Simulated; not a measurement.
Two isomers of C2H9NOSn: A = `C[O][SnH]([CH3])[NH2]`, B = `C[N](C)[SnH2][OH]`.

Isolated molecules relaxed with PBE0-D4/def2-TZVP; ΔE leaves out vibrations. CCSD(T)/CBS adds triple-zeta CCSD(T) − MP2 to the extrapolated MP2 energy (def2 sets, frozen cores). Functionals use def2-TZVPP. B3LYP here is the variant with VWN-RPA as its local correlation; programs differ in this. Elements past krypton have def2 core potentials. For Sn outer-core shells are correlated without core-valence functions, which leaves a few kJ/mol of doubt a bond. Each species was taken in one conformer, which may not be the lowest.

Question: Which isomer does CCSD(T)/CBS put lower? Give the gap. (Best estimate.)

Answer: the program gave: A, by 12.2 kcal/mol.

Question: Give E(B) − E(A) in kcal/mol with MP2/def2-TZVPP, PBE-D4, CCSD/def2-TZVPP, r2SCAN-D4, CCSD(T)/def2-TZVPP, B3LYP, B3LYP-D4. (An estimate is asked.)

Answer: the program gave: MP2/def2-TZVPP 11.9, PBE-D4 10.7, CCSD/def2-TZVPP 11.8, r2SCAN-D4 11.7, CCSD(T)/def2-TZVPP 11.7, B3LYP 12.3, B3LYP-D4 11.3. None reverses the order clearly.

Largest T1 diagnostic: 0.013.

The D4 term adds −1.0 kcal/mol with B3LYP and −0.5 kcal/mol with PBE0; it sums over pairs of atoms, weighted by their polarisabilities, and B3LYP, whose exchange is more repulsive, gets the larger term.

Wall-clock times of runs on species here (14 atoms): PBE0-D4/def2-TZVPP single point (2 runs), 1.8 s each; B3LYP-D4/def2-TZVPP single point (2 runs), 2.1 to 2.4 s each; r2SCAN-D4/def2-TZVPP single point (2 runs), 2.2 to 2.4 s each; PBE0-D4/def2-TZVP relaxation (2 runs), 16 to 28 s each. They ran on one NVIDIA H100 GPU, with 2 threads of AMD EPYC 7R13. The hosts and some GPUs were shared with other jobs. The program was a development build.
